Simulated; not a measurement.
Harmonic frequencies (cm⁻¹) at PBE0-D4/def2-TZVP from the program: 62, 154, 206, 284, 301, 393, 421, 626, 736, 766, 837, 881, 913, 956, 1056, 1248, 1324, 1461, 1577, 2246, 3047, 3102, 3613, 3711.

Each molecule was computed in one conformer, which needn't be the lowest.

(1) Which molecule is it?
A. `OP1[SiH2]C[Se]1`
B. `N[SiH](F)CF`
C. `C[SiH2][AsH2]`
D. `NC(F)(F)[SiH3]`

Results:

(1) B.

Wall-clock times of runs on species here: PBE0-D4/def2-TZVP vibrational analysis (4 runs), 1.9 to 4 min each. They ran on 2 to 4 threads of Arm Neoverse V2 (where recorded). Some shared hosts; development build.
